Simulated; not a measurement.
The numbers below are computed, except where a source is named.
Coulomb parameter of the 5f shell of the fermium ion Fm2+ in the model configuration [Rn] 5f11 7s1, as a second difference U = [E(n + 0.5) + E(n - 0.5) - 2 E(n)] / (0.5)^2 with all orbitals relaxed. "Bare": the charge of the atom changes with n. "Screened": the 7s shell takes up the change at fixed total charge, which measures U(5f,5f) + U(7s,7s) - 2 U(5f,7s). Level of theory: scalar-relativistic Kohn-Sham, PBE, spin-unpolarised, spherical densities, point nucleus (a radial shooting solver on a logarithmic mesh with Libxc functionals).

case               configuration  E - E(n) (eV)
start              [Rn] 5f11 7s1          0.000
bare +0.5        [Rn] 5f11.5 7s1        -11.128
bare -0.5        [Rn] 5f10.5 7s1         14.887
screened +0.5  [Rn] 5f11.5 7s0.5         -3.602
screened -0.5  [Rn] 5f10.5 7s1.5          4.776

U(bare) = 15.037 eV, U(screened by 7s) = 4.697 eV, against the Slater integral F0(5f,5f) = 23.284 eV with frozen orbitals.

Time and hardware: 5 timed runs behind this needed 0.15 to 0.16 s of wall time each (median 0.15 s), on one thread (processor not recorded).
